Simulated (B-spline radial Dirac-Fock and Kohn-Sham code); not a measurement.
## Form factor and incoherent scattering function of Es⁵⁷⁺

System: Es⁵⁷⁺, 1s2 2s2 2p6 3s2 3p6 3d10 4s2 4p6 4d6.

Input of the calculation (task.json; shells as n, l, electrons):

```json
{"items": [{
  "Z": 99,
  "q": 57,
  "cfg": [[1, 0, 2], [2, 0, 2], [2, 1, 6], [3, 0, 2], [3, 1, 6], [3, 2, 10], [4, 0, 2], [4, 1, 6], [4, 2, 6]],
  "A": 252,
  "rrms": 5.8505,
  "do": ["scatter"],
  "s": [0.0, 0.05, 0.1, 0.15, 0.2, 0.25, 0.3, 0.35, 0.4, 0.45, 0.5, 0.6, 0.7, 0.8, 0.9, 1.0, 1.1, 1.2, 1.4, 1.6, 1.8, 2.0, 2.5, 3.0, 3.5, 4.0, 5.0, 6.0],
  "pz": [0, 0.1, 0.14, 0.2, 0.27, 0.38, 0.53, 0.74, 1.0, 1.5, 2.0, 2.8, 4.0, 5.5, 7.7, 11.0, 15.0, 21.0, 29.0, 41.0, 57.0],
  "hv_scatter": [5000, 8047.8, 10000, 17479.3, 30000, 100000, 200000, 1000000]
}]}
```

Run with: `python xray_run.py task.json out`

Method: relativistic Hartree-Fock (Dirac-Fock) wave functions, averaged over the configuration. Computed with a radial B-spline solver. f₀ is the Fourier transform of the spherical electron density, S the Waller-Hartree incoherent function, and s = sin θ/λ. The electron scattering factor follows from the Mott-Bethe formula f_e = 0.023934 Å⁻¹·(Z − f₀)/s².

```tsv
s (Å⁻¹)	f₀	S	f_e (Å)
0	42.000	0.000	–
0.05	41.971	0.026	545.977
0.1	41.882	0.102	136.705
0.15	41.736	0.228	60.913
0.2	41.533	0.403	34.385
0.25	41.274	0.624	22.106
0.3	40.961	0.889	15.434
0.35	40.596	1.196	11.411
0.4	40.182	1.542	8.798
0.45	39.721	1.922	7.006
0.5	39.217	2.334	5.723
0.6	38.089	3.238	4.050
0.7	36.828	4.223	3.037
0.8	35.461	5.261	2.376
0.9	34.021	6.327	1.920
1	32.535	7.401	1.591
1.1	31.032	8.466	1.344
1.2	29.537	9.511	1.155
1.4	26.659	11.515	0.883
1.6	24.034	13.390	0.701
1.8	21.737	15.138	0.571
2	19.786	16.767	0.474
2.5	16.207	20.323	0.317
3	13.796	23.157	0.227
3.5	11.857	25.408	0.170
4	10.126	27.276	0.133
5	7.376	30.304	0.088
6	5.765	32.644	0.062
```

f₀ starts at the number of electrons, 42, and has fallen to half at s ≈ 1.88 Å⁻¹. The sum of ⟨r²⟩ over the electrons is 1.599 bohr². For an ion f_e diverges as s goes to zero, because of the net charge.
